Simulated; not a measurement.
Ideal-gas functions of `[TeH]B1N[SiH2]1` at 298.15 K and 1 bar, from a frequency run at PBE0-D4/def2-TZVP.

Molar mass 184.54 g/mol, point group Cs (symmetry number 1), electronic degeneracy 1, moments of inertia 32.66, 489.843, 516.522 u Å². Harmonic wavenumbers (cm⁻¹, unscaled): 181, 188, 267, 277, 541, 616, 622, 656, 661, 756, 865, 967, 1024, 1383, 2164, 2223, 2234, 3607.

Use S(trans) = R[1.5 ln M + 2.5 ln T − 1.1517]; rotational temperatures θ = 24.2544 K / I; S(rot) = R[ln(√π/σ · √(T³/θAθBθC)) + 1.5]; for each mode x = 1.438777 ν̃/T, S = R[x/(eˣ − 1) − ln(1 − e⁻ˣ)] and H = RT x/(eˣ − 1); 1 cm⁻¹ = 0.0119627 kJ/mol; R = 8.31446 J/(mol·K).

Q: By hand: the entropy, in J/(mol·K).

A: Translation 173.9. Rotation: θ = 0.7426, 0.0495, 0.047 K, giving 114.7. Vibration, mode by mode: 9.70, 9.40, 6.76, 6.49, 2.36, 1.77, 1.73, 1.52, 1.49, 1.03, 0.67, 0.45, 0.36, 0.08, 0.00, 0.00, 0.00, 0.00, in all 43.8. Electronic 0.0. Sum 332.4 J/(mol·K).

Q: By hand: H − E and G − E in kJ/mol, counted from the electronic energy.

A: Zero-point energy ½ × 19232 × 0.0119627 = 115.0; thermal vibration 8.1; translation, rotation and pV give 4 RT = 9.9. H − E = 133.0 kJ/mol, and G − E = 133.0 − 298.15 × 332.4/1000 = 33.9 kJ/mol.

Vibration gives 13 % of the entropy.

Wall times of runs on this molecule (8 atoms): PBE0-D4/def2-TZVP relaxation, 36 s; PBE0-D4/def2-TZVP vibrational analysis, 3 min. They ran on 2 threads of Arm Neoverse V1. The hosts were shared with other jobs. The program was a development build.
